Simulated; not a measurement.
Consider the formal exchange of groups at the Si–F bond: `CC[SiH2]F` + `CC(F)(F)Cl` → `CC[SiH2]C` + `FC(F)(F)Cl`.

Gas-phase electronic energies from the program, PBE0-D4/def2-TZVP geometries. CCSD(T)/CBS is the MP2 limit (def2-TZVPP, def2-QZVPP) plus CCSD(T) − MP2 in def2-TZVPP, frozen cores. This one scheme is used for every species. DFT in def2-TZVPP. One conformer a species, not always the lowest.

```
      level  ΔE (kcal/mol)
LDA (SPW92)           34.7
    r2SCAN0           38.2
```

(1) What does CCSD(T)/CBS give? (Best estimate.)

(2) What do rigid-rotor, harmonic-oscillator terms from PBE0-D4/def2-TZVP frequencies (298.15 K, 1 bar) make of the CCSD(T)/CBS value? (Best estimate.)

Largest T1 diagnostic among the species: 0.011.

Answers

(1) Computed: +41.1 kcal/mol. The listed levels differ from it by -6.4, -2.9 kcal/mol.

(2) The program gave: ΔZPE = -1.2 kcal/mol, ΔH = +40.0 kcal/mol, ΔS = -5 J/(mol·K), ΔG = +40.4 kcal/mol.

From PBE to PBE0 (25 % exact exchange), in def2-TZVPP and without D4, ΔE moves by +0.9 kcal/mol. Leaving LDA and LC-ωPBE aside and taking each functional with its dispersion term where it has one, the values, not all of them listed here, spread over 5.4 kcal/mol, from revPBE-D4 to BHLYP-D4. LDA lies −1.1 kcal/mol from PBE without D4. In def2-TZVPP, CCSD(T) changes the Hartree–Fock value by −2.3 kcal/mol (the triples alone add −0.6 kcal/mol) and MP2 changes it by −0.7 kcal/mol.

CCSD(T)/CBS has its own doubt, a few kJ/mol and more with outer-core shells, so smaller differences from it don't rank the levels.

Wall-clock times of runs on species here (5 to 14 atoms): revPBE-D4/def2-TZVPP single point (4 runs), 1.2 to 2.1 s each on 2 to 4 threads; PBE0-D4/def2-TZVP vibrational analysis (4 runs), 26 s to 1.9 min each on 2 to 4 threads, plus one NVIDIA H100 GPU for one of the runs. They ran on various AMD EPYC and Intel Xeon processors (where recorded). Some hosts and some GPUs were shared with other jobs. The program was a development build.
